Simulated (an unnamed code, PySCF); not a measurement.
Al(All)(Me)(OH) (C₄H₉AlO), SMILES [Al]([CH3])([OH])[CH2]C=C. Atoms are numbered in the order given.

```xyz
15

Al    -0.0553    -0.0041     0.5384
C      1.0848    -1.0877    -0.6561
C     -0.0609    -0.9668    -1.5827
C     -0.4671     0.1695    -2.1983
H      1.3369    -2.1170    -0.3812
H      1.9715    -0.5141    -0.9627
H     -0.7388    -1.8293    -1.6294
H      0.1514     1.0735    -2.2100
H     -1.4001     0.1993    -2.7649
C      0.2157     1.9176     0.7568
H      0.9264     2.3226     0.0191
H      0.6247     2.1359     1.7580
H     -0.7245     2.4846     0.6621
O     -1.2332    -0.8894     1.4195
H     -1.9369    -0.4900     1.9324
```

The structure is a stationary point at PBE0-D3(BJ)/def2-SVP. The values are those of a single conformer.

Two levels are set side by side: PBE-D3(BJ)/def2-SVP (unnamed code) and PBE0-D3(BJ)/def2-SVP (unnamed code). Each level has its own optimised geometry; the coordinates shown are those of the second. Frequencies come from the Hessian of PySCF at each geometry. Differences are taken from unrounded values.

```csv
quantity,PBE0-D3(BJ),PBE-D3(BJ),PBE-D3(BJ) minus PBE0-D3(BJ)
mean bond length (Å),1.370,1.379,0.008
bond Al1–C2 (Å),1.975,1.992,0.017
bond Al1–C3 (Å),2.329,2.320,-0.010
bond Al1–C10 (Å),1.953,1.964,0.011
bond Al1–O14 (Å),1.717,1.734,0.017
bond C2–C3 (Å),1.478,1.482,0.004
bond C3–C4 (Å),1.355,1.368,0.013
bond C2–H5 (Å),1.095,1.102,0.007
bond C2–H6 (Å),1.100,1.107,0.008
bond C3–H7 (Å),1.098,1.106,0.008
bond C4–H8 (Å),1.095,1.103,0.008
bond C4–H9 (Å),1.092,1.100,0.008
bond C10–H11 (Å),1.102,1.109,0.008
bond C10–H12 (Å),1.103,1.111,0.008
bond C10–H13 (Å),1.102,1.110,0.008
bond O14–H15 (Å),0.958,0.970,0.012
highest harmonic wavenumber (cm⁻¹),3985,3812,-173
mean harmonic wavenumber (cm⁻¹),1343,1301,-42
zero-point energy (kcal/mol),74.89,72.55,-2.34
```

Exact exchange shortens and stiffens bonds; PBE has none. Differences between two approximate levels are no errors against the true value.
